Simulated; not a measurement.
Species: C$_{2}$H$_{9}$OSi$_{2}$, charge 0, multiplicity 2. It need not be the lowest isomer of its formula. SMILES: C[Si](C)(O)[SiH2]
Coordinates optimised at B3LYP-D3(BJ)/def2-TZVP:
```xyz
14

C      1.6620    -0.8648    -0.7564
Si     0.0418    -0.3673     0.0541
C     -1.3741    -1.2466    -0.8022
O      0.0868    -0.7277     1.6778
Si    -0.3246     1.9421    -0.0143
H      1.8165    -1.9460    -0.6820
H      2.5107    -0.3660    -0.2859
H      1.6620    -0.6035    -1.8169
H     -2.3267    -1.0190    -0.3212
H     -1.2313    -2.3305    -0.7765
H     -1.4427    -0.9449    -1.8502
H      0.4520    -1.5765     1.9405
H     -0.6798     2.4488    -1.3684
H      0.7763     2.7800     0.5316
```
Charge 0, spin multiplicity 2.

Property: atomisation energy (electronic, to ground-state atoms), in eV. Cores are frozen in the correlated levels unless marked. Open shells are spin-unrestricted. No spin-orbit coupling. No relativistic terms. The coupled-cluster limit lacks core correlation, which all-electron functionals hold. Basis-set limits of correlation are two-point, X^-3; Hartree-Fock from the larger set.

| level | program | atomisation energy (eV) |
|---|---|---|
| PBE/def2-TZVPD | unnamed code | 51.61 |
| PBE-D4/def2-TZVPD | unnamed code + dftd4 | 51.95 |
| revPBE/def2-TZVPD | unnamed code | 50.04 |
| BHLYP/def2-TZVPD | unnamed code | 50.05 |
| r2SCAN0/def2-TZVPD | unnamed code | 51.11 |
| MP2/6-31G | unnamed code | 42.17 |
| SCS-MP2/6-31G | unnamed code | 42.28 |
| SCS-MP2/cc-pV(D+d)Z | unnamed code | 47.57 |
| CCSD(T)/cc-pVTZ | unnamed code | 50.16 |
| CCSD(T)/CBS(cc-pV(T+d)Z,cc-pV(Q+d)Z) | unnamed code | 51.67 |
